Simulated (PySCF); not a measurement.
PySCF input:

```python
from pyscf import gto, scf, dft

mol = gto.M(
    atom='''
    F    -1.18052945   -0.44662393    0.00012778
    S     0.00107893    0.50509259   -0.00997059
    F     1.17861135   -0.45131845    0.01759770
    ''',
    basis='def2-tzvpd',
    charge=1,
    spin=1,
    verbose=4,
)

mf = dft.UKS(mol, xc='m06l').density_fit(auxbasis='def2-universal-jkfit')
mf.grids.level = 4
mf.conv_tol = 1e-9
mf.max_cycle = 100
mf.max_memory = 1500
mf.kernel()
if not mf.converged:
    mf = mf.newton()
    mf.kernel(mf.make_rdm1())
for _ in range(2):
    mo, _, stable, _ = mf.stability(return_status=True)
    if stable:
        break
    mf.kernel(mf.make_rdm1(mo, mf.mo_occ))
mf.analyze()
```

Which total energy does the run end on?

-597.53197 Eh (M06-L/def2-TZVPD).
